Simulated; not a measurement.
Reaction (formal exchange of groups at the Si–C bond): `OC[SiH2]F` + `[OH][GaH][SH]` → `[OH][Ga]([SH])[SiH2]F` + CH₃OH

Calculated with an electronic-structure code (gas phase, PBE0-D4/def2-TZVP geometries, no zero-point term in ΔE). CCSD(T)/CBS adds triple-zeta CCSD(T) − MP2 to the extrapolated MP2 energy (def2 sets, frozen cores). This one scheme is used for every species. For Ga outer-core shells are correlated without core-valence functions, which leaves a few kJ/mol of doubt a bond. Scalar relativity is left out up to krypton. Each species was taken in one conformer, which may not be the lowest.

| species | CCSD/CBS(def2) energy (Eh) |
| --- | --- |
| `OC[SiH2]F` | -505.12624 |
| `[OH][GaH][SH]` | -2398.72983 |
| `[OH][Ga]([SH])[SiH2]F` | -2788.26130 |
| CH₃OH | -115.60252 |

(1) Work out ΔE.

Largest T1 diagnostic among the species: 0.014.

Answers

(1) ΔE = (-2788.26130) + (-115.60252) − (-505.12624) − (-2398.72983) = -0.00775 Eh = -0.21 eV. CCSD(T)/CBS gives -0.21 eV.

Leaving LDA and LC-ωPBE aside and taking each functional with its dispersion term where it has one, the values, not all of them listed here, spread over 0.14 eV, from PBE-D4 to ωB97M-V. LDA lies +0.11 eV from PBE without D4. From BLYP to BHLYP (50 % exact exchange), in def2-TZVPP and without D4, ΔE moves by +0.07 eV.

Wall times of runs on species here (6 to 9 atoms): PBE-D4/def2-TZVPP single point (4 runs), 1.4 to 2.9 s each; PBE0-D4/def2-TZVP vibrational analysis (4 runs), 29 s to 2.2 min each. They ran on 2 to 4 threads of Arm Neoverse V1 or Intel Xeon Platinum 8488C (where recorded). Some hosts were shared with other jobs. The program was a development build.
